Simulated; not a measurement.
Isolated molecules relaxed with PBE0-D4/def2-TZVP; ΔE leaves out vibrations. CCSD(T)/CBS adds triple-zeta CCSD(T) − MP2 to the extrapolated MP2 energy (def2 sets, frozen cores). This one scheme is used for every species, atoms too. For atomizations the MP2-based limit and the directly extrapolated one differ by several kJ/mol either way, and by 10 to 25 for some Ge, Se and Sn compounds, so smaller differences from it don't rank the levels. DFT in def2-TZVPP. B3LYP here is the variant with VWN-RPA as its local correlation; programs differ in this. HSE06 is defined as in plane-wave codes. Open shells (•) are unrestricted, without spin–orbit coupling. Spin–orbit coupling would lower the free atoms: a little for C, O, Si. Each species was taken in one conformer, which may not be the lowest.

Consider the atomization: `C=C(C)O[SiH3]` → 3 C• + 8 H• + O• + Si•.

| level | ΔE (kJ/mol) | difference from CCSD(T)/CBS |
| --- | --- | --- |
| B97M-V | 5010.7 | 9.6 |
| B3LYP-D4 | 5005.2 | 4.1 |
| HSE06-D4 | 5004.1 | 3.0 |
| CAM-B3LYP-D4 | 5027.9 | 26.8 |
| B3LYP | 4963.7 | -37.4 |
| HSE06 | 4983.9 | -17.2 |
| CCSD(T)/def2-SVP | 4752.1 | -249.0 |
| CCSD(T)/def2-TZVPP | 4881.7 | -119.4 |
| HF/def2-QZVPP | 3730.3 | -1270.8 |
| CCSD/CBS(def2) | 4935.4 | -65.7 |
| CCSD(T)/CBS | 5001.1 | 0 |

Largest T1 diagnostic among the species: 0.012.

In def2-TZVPP, CCSD(T) changes the Hartree–Fock value by +1158.7 kJ/mol (the triples alone add +65.7 kJ/mol) and MP2 changes it by +1218.3 kJ/mol; breaking electron pairs costs correlation energy, which Hartree–Fock lacks. From BLYP to BHLYP (50 % exact exchange), in def2-TZVPP and without D4, ΔE moves by −80.9 kJ/mol: exact exchange takes away binding that semilocal exchange gives to molecules. The D4 term adds +41.4 kJ/mol with B3LYP and +21.9 kJ/mol with PBE0; it sums over pairs of atoms, weighted by their polarisabilities, and B3LYP, whose exchange is more repulsive, gets the larger term.

Wall times of runs on species here (13 atoms): PBE0-D4/def2-TZVPP single point, 3.6 s; B3LYP-D4/def2-TZVPP single point, 5.5 s; CCSD(T)/def2-SVP single point, 5.5 s; MP2/def2-QZVPP single point, 23 s; PBE0-D4/def2-TZVP relaxation, 24 s; PBE0-D4/def2-TZVP vibrational analysis, 2.5 min. They ran on 4 threads of Intel Xeon Platinum 8488C. The hosts were shared with other jobs. The program was a development build.
